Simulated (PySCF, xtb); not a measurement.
Ga2(mu-NH2)2(Cl)4 (Cl₄Ga₂H₄N₂), SMILES [NH2][Ga]([Cl])[Cl].[NH2][Ga]([Cl])[Cl] (of the two monomers; the molecule is their bridged dimer), neutral, multiplicity 1.

xtb with GFN2-xTB at its own geometry gives an orbital gap of 5.40 eV and a dipole moment of 0.06 D.

The structure is a stationary point at B3LYP-D3(BJ)/def2-SVP. The isomer is the one that the SMILES or the coordinates give; other isomers of the formula were not compared. One conformer was computed; it need not be the lowest.

Task: What does CAM-B3LYP/def2-SVP (PySCF) give? (An estimate is asked for; the answer gives what the named calculation found.)

Result: gap 10.35 eV (levels -10.11 and 0.24 eV), dipole 0.00 D.
